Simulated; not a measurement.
`FBSCF` → `[CH]F` + `FBS` at 400 K and 1 bar (formal loss of a carbene).

Computed with an electronic-structure code on PBE0-D4/def2-TZVP structures; ΔE is electronic, products minus reactants. CBS: MP2 limit from def2 TZ/QZ plus the TZ coupled-cluster correction, frozen cores. This one scheme is used for every species. One conformer a species, not always the lowest.

```json
{"species": "`FBSCF`", "CCSD(T)/CBS energy (Eh)": "-662.07604", "H − E (kJ/mol)": "153.1", "S (J/(mol·K))": "353.1"}
{"species": "`[CH]F`", "CCSD(T)/CBS energy (Eh)": "-138.29972", "H − E (kJ/mol)": "46.3", "S (J/(mol·K))": "233.5"}
{"species": "`FBS`", "CCSD(T)/CBS energy (Eh)": "-523.64132", "H − E (kJ/mol)": "84.4", "S (J/(mol·K))": "285.7"}
```

H − E and S are ideal-gas, rigid-rotor, harmonic terms from PBE0-D4/def2-TZVP, for one conformer and one mirror image of each species. 1 Eh = 2625.50 kJ/mol, R = 8.31446 J/(mol·K).

By hand: ΔE, ΔH, ΔS and ΔG.

ΔE = (-138.29972) + (-523.64132) − (-662.07604) = 0.13500 Eh = 354.4 kJ/mol. Δ(H − E) = 46.3 + 84.4 − 153.1 = -22.4, so ΔH = 332.0 kJ/mol. ΔS = 233.5 + 285.7 − 353.1 = 166.1 J/(mol·K). ΔG = 332.0 − 400 × (166.1)/1000 = 265.6 kJ/mol.

By hand: the equilibrium constant, and the temperature at which ΔG would vanish if ΔH and ΔS stayed fixed.

log₁₀ K = −ΔG/(RT ln 10) = -34.7. ΔG = 0 at ΔH/ΔS = 1999 K.

The number of gas molecules changes by +1, which sets the sign of ΔS. A doubt of 5 kJ/mol in ΔE shifts log₁₀ K by 0.7 here. Other conformers and mirror images would add mixing entropy, several J/(mol·K) or more a flexible species. Modes under 60 cm⁻¹, often nearly free rotors, make the harmonic entropy too high. These are equilibria of isolated gas molecules and say nothing of rates. Largest T1 diagnostic: 0.018 (customary marks: 0.02 for closed shells, 0.045 for open ones).

Wall-clock times of runs on species here (3 to 8 atoms): PBE0-D4/def2-TZVP relaxation (3 runs), 3.8 to 39 s each; PBE0-D4/def2-TZVP vibrational analysis (3 runs), 5.5 s to 2.3 min each. They ran on 2 threads of Arm Neoverse V1 (where recorded). Some hosts were shared with other jobs. The program was a development build.
